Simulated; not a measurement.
The numbers below are computed, except where a source is named.
Q: Ionisation of neutral protactinium, [Rn] 5f2 6d1 7s2, to [Rn] 5f2 7s2 as the strength of local exchange is varied. Code: a radial shooting solver on a logarithmic mesh with Libxc functionals. Model: Dirac Kohn-Sham, Slater X-alpha exchange (alpha = 2/3 is LDA exchange), no correlation, spin-unpolarised, spherical densities, point nucleus; open shells fill j = l - 1/2 first.

alpha  E(Pa) (hartree)  exchange (hartree)  IE (eV)  -e of the level emptied (eV)  <r> of it (bohr)
0.667      -27278.8479           -445.7407    4.770                 1.766 (6d3/2)             3.347
0.745      -27331.0242           -498.8354    5.355                 2.235 (6d3/2)             3.224
0.782      -27355.8100           -524.0915    5.645                 2.473 (6d3/2)             3.171
1.044      -27531.9708           -704.2214    7.915                 4.410 (6d3/2)             2.860
x          -27224.7723           -390.8158    4.205                 1.334 (6d3/2)             3.488

Which alpha was used in the last row?

A: alpha = 0.586. NIST Atomic Spectra Database: 5.9 +/- 0.12 eV (semi-empirical). The Delta-SCF value meets it near alpha = 0.81. Spin polarisation and multiplet splitting are left out, so open shells lie too high by an amount that depends on their filling.

Beside tabulated values, note that spin-unpolarised runs miss the spin-polarisation part of the exchange energy of open shells.

Run times: 10 timed runs behind this took 0.27 to 0.38 s of wall time each (median 0.28 s), on one thread (processor not recorded).
